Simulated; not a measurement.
## Nudged elastic band run: ClGaH6O2Si

input.yaml

```yaml
crystal:
  periodic: [false, false, false]
  atoms:
    - { symbol: Ga, position_ang: [0.1144, -0.37773, 0.086563] }
    - { symbol: Cl, position_ang: [-0.276808, -1.643604, 1.803827] }
    - { symbol: O, position_ang: [1.679356, -0.446637, -0.783499] }
    - { symbol: H, position_ang: [2.311508, -1.016624, -0.30658] }
    - { symbol: O, position_ang: [-1.226837, 0.51914, -0.719321] }
    - { symbol: H, position_ang: [-2.075371, 0.363035, -0.263927] }
    - { symbol: Si, position_ang: [-0.051136, 2.743805, 0.999119] }
    - { symbol: H, position_ang: [0.677281, 3.704037, 1.899589] }
    - { symbol: H, position_ang: [0.154057, 3.11471, -0.434641] }
    - { symbol: H, position_ang: [-1.496197, 2.678959, 1.391662] }
    - { symbol: H, position_ang: [0.586146, 1.383908, 1.276008] }
basis:
  gaussian: { orbitals: def2-SVP }
hamiltonian:
  xc: pbe
  dispersion: d4
neb:
  order_check: false
  images: 5
  f_tol: 0.05
  max_iterations: 60
  final_atoms:
    - { symbol: Ga, position_ang: [-0.30061044, 0.62972437, 0.61544219] }
    - { symbol: Cl, position_ang: [-0.51364255, -0.86571329, 2.2322148] }
    - { symbol: O, position_ang: [1.6335635, -0.02500926, -0.05214278] }
    - { symbol: H, position_ang: [1.08983279, -0.43225315, -0.79054979] }
    - { symbol: O, position_ang: [-0.74849758, -0.13580911, -1.01729281] }
    - { symbol: H, position_ang: [-1.41116256, -0.84698267, -0.93844601] }
    - { symbol: Si, position_ang: [-0.29466524, 2.98517178, 1.01952171] }
    - { symbol: H, position_ang: [0.82820868, 3.35356505, 1.95177692] }
    - { symbol: H, position_ang: [-0.12739097, 3.74086706, -0.27068794] }
    - { symbol: H, position_ang: [-1.59447691, 3.39773352, 1.65626756] }
    - { symbol: H, position_ang: [1.83524028, -0.7782953, 0.54269614] }
  initial_path:
    images:
      - { positions_ang: [[0.1144, -0.37773, 0.086563], [-0.276808, -1.643604, 1.803827], [1.679356, -0.446637, -0.783499], [2.311508, -1.016624, -0.30658], [-1.226837, 0.51914, -0.719321], [-2.075371, 0.363035, -0.263927], [-0.051136, 2.743805, 0.999119], [0.677281, 3.704037, 1.899589], [0.154057, 3.11471, -0.434641], [-1.496197, 2.678959, 1.391662], [0.586146, 1.383908, 1.276008]] }
      - { positions_ang: [[0.0809504, -0.24911363, 0.05153008], [-0.17909992, -1.10907549, 2.05955662], [1.64063964, -0.28205363, -0.8271063], [2.16655796, -0.9768555, -0.56674602], [-1.33011465, 0.34689132, -0.78369426], [-2.06155828, -0.04307636, -0.41575584], [-0.00184469, 2.6581088, 0.95171618], [0.67600768, 3.30635684, 1.99902253], [0.40898591, 3.17426445, -0.30321776], [-1.4162212, 2.79726361, 1.22769821], [0.41209615, 1.40028859, 1.55579655]] }
      - { positions_ang: [[0.0475008, -0.12049726, 0.01649716], [-0.08139184, -0.57454699, 2.31528624], [1.60192329, -0.11747025, -0.87071359], [2.02160792, -0.937087, -0.82691205], [-1.4333923, 0.17464263, -0.84806751], [-2.04774556, -0.44918772, -0.56758467], [0.04744662, 2.57241261, 0.90431336], [0.67473436, 2.90867668, 2.09845606], [0.66391483, 3.23381889, -0.17179451], [-1.33624541, 2.91556822, 1.06373442], [0.2380463, 1.41666918, 1.8355851]] }
      - { positions_ang: [[0.01405119, 0.00811912, -0.01853577], [0.01631624, -0.04001848, 2.57101586], [1.56320693, 0.04711312, -0.91432089], [1.87665789, -0.8973185, -1.08707807], [-1.53666996, 0.00239395, -0.91244077], [-2.03393283, -0.85529909, -0.71941351], [0.09673793, 2.48671641, 0.85691054], [0.67346105, 2.51099652, 2.19788959], [0.91884374, 3.29337334, -0.04037127], [-1.25626961, 3.03387283, 0.89977063], [0.06399644, 1.43304977, 2.11537365]] }
      - { positions_ang: [[-0.09083602, 0.21532087, 0.19279022], [-0.16033669, -0.31525008, 2.45808217], [1.58665912, 0.02307233, -0.62692819], [1.61438285, -0.74229671, -0.98823531], [-1.27394583, -0.04367374, -0.94739145], [-1.82634274, -0.85252695, -0.79242434], [-0.03372979, 2.6528682, 0.91111427], [0.72504359, 2.79185269, 2.11585204], [0.57009884, 3.44253791, -0.11714349], [-1.36900538, 3.15515973, 1.15193627], [0.65441106, 0.69593475, 1.59114781]] }
      - { positions_ang: [[-0.19572323, 0.42252262, 0.4041162], [-0.33698962, -0.59048168, 2.34514849], [1.61011131, -0.00096847, -0.33953548], [1.35210782, -0.58727493, -0.88939255], [-1.01122171, -0.08974142, -0.98234213], [-1.61875265, -0.84975481, -0.86543518], [-0.16419752, 2.81901999, 0.96531799], [0.77662614, 3.07270887, 2.03381448], [0.22135393, 3.59170248, -0.19391572], [-1.48174115, 3.27644662, 1.40410192], [1.24482567, -0.04118027, 1.06692198]] }
      - { positions_ang: [[-0.30061044, 0.62972437, 0.61544219], [-0.51364255, -0.86571329, 2.2322148], [1.6335635, -0.02500926, -0.05214278], [1.08983279, -0.43225315, -0.79054979], [-0.74849758, -0.13580911, -1.01729281], [-1.41116256, -0.84698267, -0.93844601], [-0.29466524, 2.98517178, 1.01952171], [0.82820868, 3.35356505, 1.95177692], [-0.12739097, 3.74086706, -0.27068794], [-1.59447691, 3.39773352, 1.65626756], [1.83524028, -0.7782953, 0.54269614]] }
```

Command:

```bash
$ dft run input.yaml --threads 4 --pin off --max-ram 5120MiB --backend cpu --events-out ev --progress --plain --runs-dir out
```

Output, in part (warnings, iteration lines, the closing report on the highest movable image, with atoms numbered from 0):

```
NEB end point (image 0): max|allowed force component| = 2.884e-2 eV/Å (the criterion of neb.relax_end_points is 1.000e-2)
NEB end point (image 6): max|allowed force component| = 2.201e-2 eV/Å (the criterion of neb.relax_end_points is 1.000e-2)
NEB iter   1: max|band force component| = 8.910e0 eV/Å  barrier→ = 3.5344 eV  barrier← = 4.1206 eV  Δτ_max = 0.2000 Å  (206 SCF iters)
NEB iter   2: max|band force component| = 2.774e0 eV/Å  barrier→ = 2.0816 eV  barrier← = 2.6678 eV  Δτ_max = 0.2000 Å  (170 SCF iters)
NEB iter   3: max|band force component| = 1.612e0 eV/Å  barrier→ = 1.8269 eV  barrier← = 2.4131 eV  Δτ_max = 0.2000 Å  (170 SCF iters)
NEB iter   4: max|band force component| = 1.446e0 eV/Å  barrier→ = 1.5424 eV  barrier← = 2.1287 eV  Δτ_max = 0.1994 Å  (161 SCF iters)
NEB iter   5: max|band force component| = 1.305e0 eV/Å  barrier→ = 1.3975 eV  barrier← = 1.9837 eV  Δτ_max = 0.1994 Å  (162 SCF iters)
NEB iter   6: max|band force component| = 6.209e0 eV/Å  barrier→ = 1.5477 eV  barrier← = 2.1339 eV  Δτ_max = 0.1010 Å  (159 SCF iters)
NEB iter   7: max|band force component| = 7.338e-1 eV/Å  barrier→ = 1.3632 eV  barrier← = 1.9494 eV  Δτ_max = 0.1940 Å  (151 SCF iters)
NEB iter   8: max|band force component| = 6.933e-1 eV/Å  barrier→ = 1.2108 eV  barrier← = 1.7970 eV  Δτ_max = 0.1993 Å  (153 SCF iters)
NEB iter   9: max|band force component| = 1.311e0 eV/Å  barrier→ = 1.1925 eV  barrier← = 1.7787 eV  CI = image 2  Δτ_max = 0.2000 Å  (150 SCF iters)
NEB iter  10: max|band force component| = 8.041e-1 eV/Å  barrier→ = 1.1466 eV  barrier← = 1.7328 eV  CI = image 2  Δτ_max = 0.2000 Å  (153 SCF iters)
NEB iter  11: max|band force component| = 7.512e-1 eV/Å  barrier→ = 1.2360 eV  barrier← = 1.8222 eV  CI = image 2  Δτ_max = 0.1894 Å  (150 SCF iters)
NEB iter  12: max|band force component| = 5.477e-1 eV/Å  barrier→ = 1.5309 eV  barrier← = 2.1171 eV  CI = image 2  Δτ_max = 0.1668 Å  (150 SCF iters)
NEB iter  13: max|band force component| = 3.334e-1 eV/Å  barrier→ = 1.5177 eV  barrier← = 2.1039 eV  CI = image 2  Δτ_max = 0.0902 Å  (151 SCF iters)
NEB iter  14: max|band force component| = 1.851e-1 eV/Å  barrier→ = 1.4956 eV  barrier← = 2.0818 eV  CI = image 2  Δτ_max = 0.0788 Å  (144 SCF iters)
NEB iter  15: max|band force component| = 1.728e-1 eV/Å  barrier→ = 1.4797 eV  barrier← = 2.0659 eV  CI = image 2  Δτ_max = 0.0913 Å  (142 SCF iters)
NEB iter  16: max|band force component| = 1.279e-1 eV/Å  barrier→ = 1.4748 eV  barrier← = 2.0610 eV  CI = image 2  Δτ_max = 0.0566 Å  (146 SCF iters)
NEB iter  17: max|band force component| = 8.594e-2 eV/Å  barrier→ = 1.4702 eV  barrier← = 2.0564 eV  CI = image 2  Δτ_max = 0.0633 Å  (143 SCF iters)
NEB iter  18: max|band force component| = 4.516e-2 eV/Å  barrier→ = 1.4664 eV  barrier← = 2.0526 eV  CI = image 2  Δτ_max = 0.0587 Å  (147 SCF iters)
NEB iter  19: max|band force component| = 7.264e-2 eV/Å  barrier→ = 1.4641 eV  barrier← = 2.0504 eV  CI = image 2  Δτ_max = 0.0444 Å  (30 SCF iters)
NEB iter  20: max|band force component| = 3.422e-2 eV/Å  barrier→ = 1.4626 eV  barrier← = 2.0488 eV  CI = image 2  Δτ_max = 0.0447 Å  (140 SCF iters)
NEB iter  21: max|band force component| = 5.437e-2 eV/Å  barrier→ = 1.4615 eV  barrier← = 2.0477 eV  CI = image 2  Δτ_max = 0.1884 Å  (30 SCF iters)
NEB iter  22: max|band force component| = 2.420e-1 eV/Å  barrier→ = 1.4607 eV  barrier← = 2.0469 eV  CI = image 2  Δτ_max = 0.1002 Å  (153 SCF iters)
NEB iter  23: max|band force component| = 1.159e-1 eV/Å  barrier→ = 1.4604 eV  barrier← = 2.0466 eV  CI = image 2  Δτ_max = 0.1274 Å  (146 SCF iters)
NEB iter  24: max|band force component| = 3.549e-2 eV/Å  barrier→ = 1.4601 eV  barrier← = 2.0463 eV  CI = image 2  Δτ_max = 0.0000 Å  (288 SCF iters)
Total energy: -76933.37764745 eV, -2827.2494812276 hartree
Atom 0 at     0.105306     0.234801     0.022058 Å, force     0.002984    -0.000841    -0.006765 eV/Å
Atom 1 at    -0.163271    -0.582675     2.341748 Å, force    -0.002348     0.002304    -0.002073 eV/Å
Atom 2 at     1.788056    -0.031899    -0.556915 Å, force    -0.001265     0.000058     0.008786 eV/Å
Atom 3 at     1.826198    -0.819941    -1.131680 Å, force    -0.001079     0.001676    -0.003532 eV/Å
Atom 4 at    -1.316521    -0.294955    -0.953710 Å, force    -0.003052    -0.001782    -0.018829 eV/Å
Atom 5 at    -2.110133    -0.435768    -0.404670 Å, force     0.005969     0.002111     0.016745 eV/Å
Atom 6 at     0.055226     2.638663     0.948141 Å, force     0.000760    -0.006566     0.002702 eV/Å
Atom 7 at     0.845828     3.068827     2.153668 Å, force    -0.000156     0.000641    -0.003606 eV/Å
Atom 8 at     0.719777     3.195912    -0.282833 Å, force     0.000122     0.003201    -0.002517 eV/Å
Atom 9 at    -1.355557     3.142837     1.051707 Å, force     0.000791    -0.000108     0.000201 eV/Å
Atom 10 at     0.001489     0.907196     1.761286 Å, force    -0.002725    -0.000694     0.008888 eV/Å
Dipole moment:    -0.225568     0.118771     0.057947 e Å
```

The run converged. The band force fell under the threshold earlier too, but the program's further tests of the path sent the band on. Neighbouring images differ by up to 1.3 eV, so the band resolves the path poorly. A vibrational analysis at the climbing image gives one clearly imaginary mode, 695i cm⁻¹: a first-order saddle point. The orbitals stay closed-shell, which can raise the energy where a bond breaks towards radicals; this wasn't checked here.

Final band (atoms are numbered from 1 in the order of the input):

```json
{"image": "0", "path coordinate (Å)": "0.00", "energy (kcal/mol)": "0.0", "Si7–H11 (Å)": "1.53", "Ga1–Si7 (Å)": "3.26", "O3–H11 (Å)": "2.96"}
{"image": "1", "path coordinate (Å)": "1.51", "energy (kcal/mol)": "2.6", "Si7–H11 (Å)": "1.52", "Ga1–Si7 (Å)": "3.22", "O3–H11 (Å)": "2.93"}
{"image": "2", "path coordinate (Å)": "3.03", "energy (kcal/mol)": "33.7", "Si7–H11 (Å)": "1.91", "Ga1–Si7 (Å)": "2.58", "O3–H11 (Å)": "3.07"}
{"image": "3", "path coordinate (Å)": "4.48", "energy (kcal/mol)": "18.3", "Si7–H11 (Å)": "2.88", "Ga1–Si7 (Å)": "2.40", "O3–H11 (Å)": "3.68"}
{"image": "4", "path coordinate (Å)": "5.94", "energy (kcal/mol)": "15.1", "Si7–H11 (Å)": "3.42", "Ga1–Si7 (Å)": "2.39", "O3–H11 (Å)": "2.28"}
{"image": "5", "path coordinate (Å)": "7.40", "energy (kcal/mol)": "-9.7", "Si7–H11 (Å)": "3.87", "Ga1–Si7 (Å)": "2.38", "O3–H11 (Å)": "1.01"}
{"image": "6", "path coordinate (Å)": "8.86", "energy (kcal/mol)": "-13.5", "Si7–H11 (Å)": "4.35", "Ga1–Si7 (Å)": "2.39", "O3–H11 (Å)": "0.98"}
```

Run time: 2.6 min on 4 threads of Intel(R) Xeon(R) Platinum 8259CL CPU @ 2.50GHz (Skylake/Cascade Lake) (shared host), peak memory 0.22 GiB.
